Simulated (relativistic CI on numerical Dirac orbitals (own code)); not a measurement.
**Energy levels of Lr V**

These numbers are calculated, not measured: Dirac-Coulomb-Breit CI, KLI orbitals optimised for each configuration, QED by a radiative potential, valence Slater integrals scaled by 0.85, P86 correlation energy added to each configuration (own radial code, finite nucleus).

Configuration list (outside the closed core [Xe] 4f14 5d10 6s2): 5f13 6p6, 5f12 6p6 6d, 5f14 6p5, 5f12 6p6 7s, 5f13 6p5 6d, 5f12 6p6 5g, 5f12 6p6 7p, 5f13 6p5 6f, 5f13 6p5 7s, 5f12 6p6 8s, 5f12 6p6 7d, 5f12 6p6 6f, 5f12 6p6 8d, 5f12 6p6 6g. Double excitations out of closed p, d and f shells are left out; levels of such configurations are missing from the list, as are those of other unlisted configurations, and high levels can miss mixing partners.

The lowest level is 5f13 6p6 2F°_7/2, with 100 % of that term; Hund's rules for 5f13 6p6 give 2F° with J = 7/2, in agreement.

```csv
No.,Configuration,Term,J,E (eV),%,Next component (%),Landé g
1,5f13 6p6,2F°,7/2,0.0000,100,,1.142
2,5f13 6p6,2F°,5/2,2.5489,100,,0.855
3,5f14 6p5,2P°,3/2,14.8871,100,,1.334
4,5f12(3H) 6d,4F,9/2,15.5674,75,15 4G,1.282
5,5f12(3H) 6d,2K,15/2,16.2360,52,37 4K,1.081
6,5f12(3H) 6d,4G,11/2,16.3361,58,23 4H,1.195
7,5f12(3F) 6d,4F,7/2,16.3458,34,26 2F,1.171
8,5f12(1G) 6d,2F,5/2,16.6078,32,23 4D,1.159
9,5f12(3H) 6d,4H,13/2,16.8046,35,32 4I,1.131
10,5f12(1G) 6d,2H,9/2,16.8730,25,24 4G,1.110
11,5f12(1G) 6d,2I,11/2,16.9806,27,26 4G,1.084
12,5f12(3H) 6d,4K,17/2,17.2332,96,4 2L,1.171
13,5f12(3H) 6d,4F,7/2,17.6259,43,31 2F,1.138
14,5f12(1D) 6d,2D,3/2,17.6822,63,17 4D,0.875
15,5f12(3F) 6d,4H,13/2,17.7830,49,34 2I,1.144
16,5f12(1D) 6d,2F,5/2,17.8359,33,26 4P,1.134
17,5f12(3H) 6d,2G,9/2,17.8380,29,27 4F,1.156
18,5f12(3H) 6d,2H,11/2,17.8667,45,37 4G,1.149
19,5f12(3H) 6d,4I,15/2,17.8777,82,17 2K,1.175
20,5f12(1G) 6d,2F,7/2,18.1242,27,25 4D,1.126
21,5f12(3H) 6d,2H,11/2,18.1285,35,32 4G,1.101
22,5f12(3F) 6d,2G,9/2,18.2507,37,29 4F,1.140
23,5f12(3F) 6d,4F,5/2,18.4269,34,24 4G,0.937
24,5f12(3H) 6d,2F,7/2,18.4310,26,24 2G,0.982
25,5f12(1G) 6d,2D,3/2,18.5755,38,29 2P,0.979
26,5f12(3H) 6d,4H,13/2,18.5919,56,30 2I,1.145
27,5f12(3H) 6d,4K,13/2,18.6905,56,25 2I,0.991
28,5f12(1G) 6d,2F,5/2,18.8488,29,28 4F,1.007
29,5f12(1G) 6d,2G,7/2,18.9195,28,26 2F,1.052
30,5f12(3F) 6d,4H,9/2,19.0246,42,42 2G,1.032
31,5f12(1D) 6d,2P,1/2,19.0249,43,23 4D,1.071
32,5f12(1D) 6d,2D,5/2,19.1418,35,31 4D,1.163
33,5f12(3F) 6d,4D,3/2,19.1979,44,37 4F,0.919
34,5f12(3H) 6d,4I,11/2,19.2066,38,31 2H,0.994
35,5f12(3F) 6d,4G,7/2,19.3683,40,23 2F,1.037
36,5f12(1G) 6d,2I,11/2,19.4035,26,25 2H,0.995
37,5f12(3H) 7s,4H,13/2,19.4164,92,3 2I,1.222
38,5f12(3F) 6d,2G,9/2,19.4561,33,28 2H,1.036
39,5f12(1D) 6d,2F,7/2,19.5176,38,14 2G,1.087
40,5f12(3H) 7s,2H,11/2,19.6079,53,28 4H,1.087
41,5f12(3F) 7s,4F,9/2,19.7053,27,19 5f12 6p6 6d 2G,1.142
42,5f12(3F) 6d,4H,9/2,19.7843,26,22 2G,1.073
43,5f12(3H) 6d,4K,15/2,19.8521,62,30 2K,1.090
44,5f12(3H) 6d,4G,7/2,19.8711,40,21 4F,1.075
45,5f12(3H) 6d,4F,5/2,19.9205,39,20 4P,1.126
46,5f12(3F) 7s,2F,7/2,19.9880,36,33 2G,1.032
47,5f12(3F) 6d,4D,1/2,20.0517,67,15 2S,0.656
48,5f12(1D) 6d,2P,3/2,20.0617,42,27 4P,1.306
49,5f12(3H) 6d,2F,5/2,20.1480,35,26 4F,1.012
50,5f12(1D) 6d,2G,9/2,20.1791,28,22 2H,1.129
51,5f12(3P) 6d,4D,1/2,20.2169,30,29 4P,1.238
52,5f12(3H) 6d,4H,11/2,20.2856,51,12 4I,1.091
53,5f12(3F) 6d,4G,9/2,20.3025,30,29 4H,1.058
54,5f12(3H) 6d,4I,13/2,20.4141,57,27 2I,1.101
55,5f12(3F) 6d,2P,3/2,20.4181,35,30 4F,1.036
56,5f12(3H) 6d,2F,7/2,20.5826,38,25 4F,1.095
57,5f12(3F) 6d,4H,13/2,20.6358,38,30 2K,1.083
58,5f12(1G) 6d,2H,11/2,20.6646,37,26 4G,1.068
59,5f12(3F) 6d,2F,7/2,20.6920,40,27 4H,0.968
60,5f12(3H) 6d,2H,9/2,20.7997,32,21 4F,1.067
61,5f12(3F) 6d,4G,5/2,20.8298,29,28 4D,0.984
62,5f12(3F) 6d,4P,3/2,20.8510,30,29 4F,1.075
63,5f12(1I) 6d,2L,15/2,20.9644,92,7 2K,0.950
64,5f12(1G) 6d,2G,9/2,20.9713,45,16 4H,1.064
65,5f12(3F) 6d,2F,7/2,20.9730,41,24 2G,1.125
66,5f12(3F) 6d,2D,5/2,20.9897,40,30 4G,1.039
67,5f12(3P) 6d,4D,3/2,21.0458,24,23 2D,0.923
68,5f12(3F) 6d,2G,7/2,21.2641,29,23 4H,0.998
69,5f12(3F) 6d,4H,11/2,21.2767,63,29 2H,1.111
70,5f12(1D) 7s,2D,5/2,21.3402,23,18 5f12 6p6 6d 2D,1.162
```

Energies count from the lowest computed level; ° marks odd parity. Percentages are summed over parent terms; the parents shown are those of the largest component, closed shells are left out there.

The mean weight of the leading LS term, summed over parents, in these 70 levels is 45 %, and that of the leading jj configuration (from the same eigenvectors) 76 %, so jj coupling describes them better and the LS labels are nominal.

At this charge configurations can still be misplaced by up to about 7 % of their energy. Levels and lines within the n = 5 or 6 shells can be off by up to 10 % or somewhat more, and those that change n by about 2 %, since core polarisation is missing. Levels that differ in their count of f electrons can be misplaced by several ten thousand cm⁻¹, since the correlation energy of f electrons is missing or only estimated; rates across such gaps can be off by orders of magnitude.

LS names give the leading component of a level, which can be under half, so a name can repeat, a term be missing and a line seem to break the LS rules.

Time and hardware: the calculation behind this needed 3.6 s of wall time on one thread of Arm Neoverse N1. The host was shared with other jobs, which can slow a run.
